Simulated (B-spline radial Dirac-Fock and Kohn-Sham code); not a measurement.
Level of theory: Dirac-Fock ΔSCF + Breit + QED; a radial finite-basis atomic code. No correlation.

**Question.** An atom or ion in its tabulated ground configuration has these computed binding energies (the last is its least bound level). Which is it?

```tsv
level	binding energy (eV)
L2	6315.3
L3	5874.2
M1	1590.7
M2	1425.7
N1	444.3
N3	360.9
O2,3	137.2
```

**Answer.** Ce⁹⁺: Z = 58 with 49 electrons, [Kr] 4d10 5s2 5p1.

**Question.** An atom or ion in its tabulated ground configuration has these computed binding energies (the last is its least bound level). Which is it?

```
level  binding energy (eV)
   L2              16366.0
   L3              13937.8
   M3               3425.4
   N1               1120.7
   N2                984.3
   O1                304.0
 O4,5                147.9
```

**Answer.** Po⁸⁺: Z = 84 with 76 electrons, [Xe] 4f14 5d8.

**Question.** An atom or ion in its tabulated ground configuration has these computed binding energies (the last is its least bound level). Which is it?

| level | binding energy (eV) |
| --- | --- |
| 1s | 80094.5 |
| 2s | 19627.9 |
| 2p | 18382.1 |

**Answer.** Re⁷⁰⁺: Z = 75 with 5 electrons, [He] 2s2 2p1. The hydrogen-like estimate √(E/Ry) = 76.7 for the K level lies 1.7 above Z (screening lowers it, relativity raises it); the outermost level, at 18382.1 eV, points to the charge.

**Question.** An atom or ion in its tabulated ground configuration has these computed binding energies (the last is its least bound level). Which is it?

```
level  binding energy (eV)
   1s              90758.1
3p1/2               3934.9
3p3/2               3415.9
3d3/2               2922.3
4f5/2                389.0
5p1/2                329.5
   5d                226.6
```

**Answer.** Bi¹²⁺: Z = 83 with 71 electrons, [Xe] 4f14 5d3. The hydrogen-like estimate √(E/Ry) = 81.7 for the K level lies 1.3 below Z (screening lowers it, relativity raises it); the outermost level, at 226.6 eV, points to the charge.
